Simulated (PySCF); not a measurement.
# Structure revision by computed shifts

A compound C5HF3O3 gives the data below (simulated from a calculation) and was assigned the structure `O=C1C=C(C(F)(F)F)C(=O)O1`.

¹³C{¹H} NMR (computed): δ 166.6 (C), 156.2 (C), 140.7 (C), 133.0 (CH), 129.5 (C).

¹H NMR (500 MHz, computed): δ 7.27 (m, 1H).

[PySCF: NMR shieldings at PBE0/pcSseg-1/GIAO; coordinates at the GFN2-xTB level; single conformer; in vacuum; non-relativistic Hamiltonian]

Shifts are taken against calculated references (same method and geometry level): ¹H (31.72 ppm), ¹³C (186.93 ppm) against TMS.

Question: Compare with the shifts computed for the proposed structure, pairing carbons in order of shift.

Answer: Structure with atom numbers: `[O:1]=[C:2]1[CH:3]=[C:4]([C:5]([F:6])([F:7])[F:8])[C:9](=[O:10])[O:11]1`; H(Xn) means a hydrogen on atom n.

| atom | computed for proposal | given list | difference |
| --- | --- | --- | --- |
| C2 | 167.4 | 166.6 | +0.8 |
| C9 | 165.1 | 156.2 | +8.9 |
| C4 | 147.0 | 140.7 | +6.3 |
| C3 | 142.5 | 133.0 | +9.5 |
| C5 | 128.3 | 129.5 | -1.2 |

The rms difference is 6.5 ppm and the largest +9.5 ppm at C3 (β carbon of a C=C–C=O unit). The proposal doesn't fit.

Question: Which isomer fits?

Answer: `O=c1occ(C(F)=C(F)F)o1`.

1. Carbon types of the structure: 4 × C, 1 × CH, which accounts for all hydrogens.
2. δC 166.6, 129.5: fully substituted alkene carbon.
3. δC 156.2: ring carbonyl carbon.
4. δC 140.7: unsaturated ring carbon.
5. δC 133.0: unsaturated ring CH.

The data come from this structure; uniqueness wasn't tested.

Splittings by ¹⁹F in the carbon and heteronuclear signals aren't shown, as no couplings were computed. Shifts are as computed. Against solution values, carbons near 30 ppm lie about +3 ppm off and those near 130 ppm about +5 ppm. Of 1211 compounds with measured shifts, 218 miss one by over three times the rms of a fit or turn the order of signals round; such compounds aren't used in these exercises.

Cost: of two timed runs behind this (PBE0/pcSseg-1 NMR shielding; inputs of 12 atoms), the shorter took 28 s of wall time and the longer 46 s, on one thread of Arm Neoverse N1 or Arm Neoverse V1. The hosts were shared with other jobs.
